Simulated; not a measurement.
All-electron atom: No91+ in [Ne] 3s1 (the NIST ground configuration). Calculated with a radial shooting solver on a logarithmic mesh with Libxc functionals: scalar-relativistic Kohn-Sham, exchange-only LDA, spin-polarised, spherical densities, point nucleus; open shells are filled with parallel spins first (spin-orbit coupling, left out, can overturn this in heavy ions).

Unscreened Slater integrals over Kohn-Sham orbitals (hartree). They are taken over the spin-up orbitals. Empty in this configuration: 3p.

integral,value
"F0(3s,3s)",7.6479
"F0(3s,2p)",9.9336
"G1(3s,2p)",1.0989
"F0(3s,2s)",9.8834
"G0(3s,2s)",0.89883
"F0(3s,1s)",11.847
"G0(3s,1s)",0.71758
"F0(3s,3p)",7.5292
"G1(3s,3p)",4.8783
"F0(2p,2p)",19.752
"F2(2p,2p)",9.2418
"F0(2p,2s)",19.161
"G1(2p,2s)",11.287
"F0(2p,1s)",27.202
"G1(2p,1s)",4.9723
"F0(2p,3p)",9.8500
"F2(2p,3p)",2.5937
"G0(2p,3p)",1.0644
"G2(2p,3p)",1.1804
"F0(2s,2s)",18.904
"F0(2s,1s)",27.318
"G0(2s,1s)",3.0971
"F0(2s,3p)",9.7236
"G1(2s,3p)",0.86998
"F0(1s,1s)",83.884
"F0(1s,3p)",11.634
"G1(1s,3p)",1.3285
"F0(3p,3p)",7.4352
"F2(3p,3p)",3.6742

Cost: the run behind this took 0.11 s of wall time on one thread (processor not recorded).
